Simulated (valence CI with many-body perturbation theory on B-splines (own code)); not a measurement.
# Md68+: what each term of the Hamiltonian does

Computed by configuration interaction combined with many-body perturbation theory (CI+MBPT): five valence electrons over a frozen Dirac-Fock core [Ar] 3d10, a basis of 9 s, 9 p, 8 d, 6 f, 3 g, 1 h functions for each j, with the one-electron correlation potential Σ1 (screened to all orders), the two-electron term Σ2, the three-electron term Σ3, Breit, model QED; selected single and double excitations, second order for the rest (own B-spline code, finite nucleus).

The last digits are not significant, and no measured levels were compared; by estimate large intervals hold to a few tenths of a per cent, small ones and those within an open d or f shell to about a per cent. Among the levels kept, up to 540 cm⁻¹ of a level comes from second order outside the variational space, and about a tenth of that is noise between levels of different J, which matters for small intervals.

Each rung adds one term. CI alone is the Dirac-Coulomb CI over the frozen core; QED comes last and gives the full result, which names the levels. Energies are above (4s^2 4p1/2^2 4p3/2) J=3/2 on the same rung, in Ry.

Levels are named by their leading jj configuration (3d3/2^4 stands for four electrons in 3d with j = 3/2), which in mixed levels can hold well under half, so a name can repeat and another be missing. Letters in brackets count levels of one name in rising energy.

```csv
Level,CI alone,+ Σ1,+ Σ2,+ Σ3,+ Breit,Full
(4s^2 4p1/2^2 4d3/2) J=3/2,18.892,18.862,18.838,18.840,18.811,18.724
(4s^2 4p1/2^2 4d5/2) J=5/2,27.374,27.361,27.298,27.299,27.141,27.071
(4s^2 4p1/2 4p3/2^2) J=3/2,37.797,37.844,37.888,37.891,37.482,37.493
(4s^2 4p1/2 4p3/2^2) J=5/2,38.398,38.445,38.483,38.484,38.061,38.072
(4s^2 4p1/2 4p3/2^2) J=1/2,39.193,39.240,39.269,39.268,38.865,38.875
(4s^2 4p1/2^2 4f5/2) J=5/2,47.760,47.740,47.676,47.658,47.442,47.353
(4s^2 4p1/2^2 4f7/2) J=7/2,50.419,50.412,50.351,50.331,50.031,49.950
(4s 4p1/2^2 4p3/2^2) J=5/2,50.963,50.993,51.024,51.031,50.882,50.590
(4s 4p1/2^2 4p3/2^2) J=1/2,52.744,52.774,52.774,52.777,52.638,52.352
(4s 4p1/2^2 4p3/2^2) J=3/2,52.908,52.937,52.916,52.920,52.758,52.484
(4s^2 4p1/2 4p3/2 4d3/2) J=5/2 [a],56.557,56.574,56.598,56.603,56.148,56.071
(4s^2 4p1/2 4p3/2 4d3/2) J=3/2 [a],56.670,56.687,56.702,56.708,56.264,56.184
(4s^2 4p1/2 4p3/2 4d3/2) J=1/2 [a],56.655,56.672,56.693,56.698,56.262,56.185
(4s^2 4p1/2 4p3/2 4d3/2) J=7/2,57.214,57.231,57.251,57.254,56.783,56.706
(4s^2 4p1/2 4p3/2 4d3/2) J=5/2 [b],58.985,59.003,58.942,58.941,58.491,58.412
(4s^2 4p1/2 4p3/2 4d3/2) J=3/2 [b],59.286,59.305,59.214,59.213,58.790,58.695
(4s^2 4p1/2 4p3/2 4d3/2) J=1/2 [b],59.345,59.363,59.287,59.286,58.859,58.773
(4s^2 4p1/2 4p3/2 4d5/2) J=7/2 [a],64.091,64.125,64.146,64.152,63.585,63.525
(4s^2 4p1/2 4p3/2 4d5/2) J=9/2,64.807,64.841,64.857,64.861,64.269,64.209
```

Q: How does the ionisation energy move along the ladder, and which term matters most?

A: CI alone 4979.6, + Σ1 4981.3, + Σ2 4982.0, + Σ3 4981.6, + Breit 4976.7, + QED 4975.8 eV. The largest step is Breit, -4.8 eV. NIST lists 4970 ± 50 eV (theoretical).

Run time: the run behind this took 3.8 min on one thread of Intel Xeon Platinum 8488C (Sapphire Rapids). The host was shared with other jobs.
